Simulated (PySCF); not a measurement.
Two species compared at the same levels of theory.

First species: C6H11FO2Si.
InChI=1S/C6H11FO2Si/c1-8-3-5-4-10(9-2)6(5)7/h10H,3-4H2,1-2H3/t10-/m1/s1

Second species: C₅H₁₁N.
SMILES: `C1CCNCC1`

Levels: PBE0/pcSseg-1 for dipole moment, HOMO energy, LUMO energy and HOMO–LUMO gap; GFN2-xTB for rotational constant A and rotational constant C. Geometries: GFN2-xTB. Each structure is a single optimised conformer of the isolated species, non-relativistic unless stated; the electronic structure was computed with PySCF and density fitting.

The conformers computed, where there is a choice (atom-mapped SMILES and torsion angles):
- `[CH3:1][O:2][CH2:3][C:4]1=[C:5]([F:6])[Si@H:7]([O:8][CH3:9])[CH2:10]1`: C1–O2–C3–C4 -177°, O2–C3–C4–C5 -140°, C5–Si7–O8–C9 92°

Values for the first species:

* Dipole moment: 0.99 D
* HOMO energy: -6.96 eV
* LUMO energy: 0.01 eV
* HOMO–LUMO gap: 6.97 eV
* Rotational constant A: 2.520 GHz
* Rotational constant C: 0.453 GHz

(1) Estimate the same properties for the second species, and the change in each.

Answers

(1) 
```json
{"property": "dipole moment", "first": "0.99 D", "second": "1.20 D", "second less first": "+0.21 D"}
{"property": "HOMO energy", "first": "-6.96 eV", "second": "-6.12 eV", "second less first": "+0.84 eV"}
{"property": "LUMO energy", "first": "0.01 eV", "second": "1.46 eV", "second less first": "+1.45 eV"}
{"property": "HOMO–LUMO gap", "first": "6.97 eV", "second": "7.58 eV", "second less first": "+0.61 eV"}
{"property": "rotational constant A", "first": "2.520 GHz", "second": "4.565 GHz", "second less first": "+2.045 GHz"}
{"property": "rotational constant C", "first": "0.453 GHz", "second": "2.586 GHz", "second less first": "+2.133 GHz"}
```

On the first: A dipole of 0.99 D is allowed in C1, and pure rotational transitions are dipole-allowed. In atomic units the dipole is 0.39 e·bohr (1 au = 2.5417 D).

On the second: The dipole equals about 4.0 × 10⁻³⁰ C·m (1 D = 3.33564 × 10⁻³⁰ C·m).

Timing: of two timed runs behind this (PBE0/pcSseg-1 NMR shielding; inputs of 17 to 21 atoms), the shorter took 26 s of wall time and the longer 86 s, on one thread of Arm Neoverse N1 (where recorded). Some hosts were shared with other jobs, which can slow a run.
